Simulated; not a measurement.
Start from `[CH3][In]([F])[I]` and change one atom or group to get `[CH3][In]([F])[SeH]`.

PBE0-D4/def2-TZVP geometries, multiplicity 1. Each molecule was computed in one conformer, which needn't be the lowest.

Elements past krypton have def2 core potentials. Scalar relativity is left out up to krypton. Spin–orbit coupling is left out; it splits and shifts lone-pair levels of the heavy atoms by tenths of an eV.

```json
{"property": "size of the dipole moment (PBE/def2-TZVPP) / D", "`[CH3][In]([F])[I]`": "3.46"}
{"property": "LUMO energy (PBE0/def2-TZVPP) / eV", "`[CH3][In]([F])[I]`": "-1.78"}
{"property": "size of the dipole moment (B3LYP/def2-TZVPP) / D", "`[CH3][In]([F])[I]`": "3.59"}
{"property": "LUMO energy (B3LYP/def2-TZVPP) / eV", "`[CH3][In]([F])[I]`": "-2.09"}
{"property": "HOMO–LUMO gap (B3LYP/def2-TZVPP) / eV", "`[CH3][In]([F])[I]`": "5.37"}
{"property": "HOMO–LUMO gap (PBE0/def2-TZVPP) / eV", "`[CH3][In]([F])[I]`": "5.93"}
```

Q: Give the same properties after the change, and the shifts. (Estimate.)

A: the program gave:
```json
{"property": "size of the dipole moment (PBE/def2-TZVPP) / D", "`[CH3][In]([F])[SeH]`": "2.84", "shift": "-0.62"}
{"property": "LUMO energy (PBE0/def2-TZVPP) / eV", "`[CH3][In]([F])[SeH]`": "-1.30", "shift": "0.48"}
{"property": "size of the dipole moment (B3LYP/def2-TZVPP) / D", "`[CH3][In]([F])[SeH]`": "2.99", "shift": "-0.60"}
{"property": "LUMO energy (B3LYP/def2-TZVPP) / eV", "`[CH3][In]([F])[SeH]`": "-1.62", "shift": "0.47"}
{"property": "HOMO–LUMO gap (B3LYP/def2-TZVPP) / eV", "`[CH3][In]([F])[SeH]`": "5.47", "shift": "0.10"}
{"property": "HOMO–LUMO gap (PBE0/def2-TZVPP) / eV", "`[CH3][In]([F])[SeH]`": "6.02", "shift": "0.09"}
```

With PBE0 the HOMO rises by 0.39 eV and the LUMO rises by 0.48 eV, so the gap widens by about 0.09 eV. PBE moves the HOMO by 0.37 eV and ωB97M-V by 0.37 eV. Dipoles are sizes alone; their direction can turn.

B3LYP here is the variant with VWN-RPA as its local correlation; programs differ in this.

Positive LUMOs are unbound, so they and the gaps depend on the basis.

Wall-clock times of runs on species here (7 to 8 atoms): PBE0-D4/def2-TZVPP single point (2 runs), 2.7 to 3.3 s each; B97M-V/def2-TZVPP single point (2 runs), 9 s each; wB97M-V/def2-TZVPP single point (2 runs), 11 to 12 s each; PBE0-D4/def2-TZVP relaxation (2 runs), 29 to 33 s each; PBE0-D4/def2-TZVP vibrational analysis (2 runs), 1.7 to 1.9 min each. They ran on 4 threads (processor not recorded). The program was a development build.
